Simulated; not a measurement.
CH₆FGeNO (`N[CH2][GeH]([OH])[F]`), charge 0, multiplicity 1.

(1) Give a relaxed structure at PBE0-D4/def2-TZVP. (Best estimate.)

Answers

(1) The program gave:
```xyz
11

N    -1.064   -1.523    0.259
C     0.022   -0.643    0.664
Ge    0.069    0.924   -0.488
O     1.741    1.499   -0.508
F    -0.873    2.207    0.225
H    -0.859   -1.983   -0.618
H    -1.218   -2.249    0.947
H    -0.185   -0.255    1.665
H     1.024   -1.093    0.691
H    -0.503    0.761   -1.908
H     1.847    2.354   -0.931
```
This is one stationary point; other conformers may exist.

Wall-clock time of a run on this molecule (11 atoms): PBE0-D4/def2-TZVP relaxation, 45 s. It ran on 4 threads of Arm Neoverse V1. The host was shared, so the time is rough. The program was a development build.
